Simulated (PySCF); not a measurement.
Radial density of Ra (radium, neutral)

B3LYP, [Rn] 7s1 7p1, 7s spin antiparallel (an excited configuration). All numbers are calculated (PySCF 2.14, scalar relativity by spin-free X2C-1e, in aug-cc-pwCVTZ-X2C (12s11p9d5f, 125 functions)).

```
r (bohr)  4πr²ρ (e/bohr)  4πr²(ρα − ρβ)
  0.0181           109.6         0.0012
  0.0305           143.4        -0.0007
  0.0513           165.7        -0.0016
  0.0863           135.1        -0.0009
   0.145           153.0        -0.0013
   0.244           98.40        -0.0065
   0.410           86.21        -0.0012
   0.690           34.32        -0.0014
    1.16           14.82        -0.0452
    1.95           5.713         0.0325
    3.29           1.037        -0.2224
    5.53          0.3687         0.0164
    9.30         0.08119         0.0649
    15.6        0.001868         0.0018
```

Densities and radii are taken from the X2C orbitals without a picture-change correction, which distorts them close to the nucleus.

Spin-orbit coupling, absent here, splits the open shell strongly. With the s spin flipped the determinant is a mixture of two multiplicities, not a spectroscopic state.
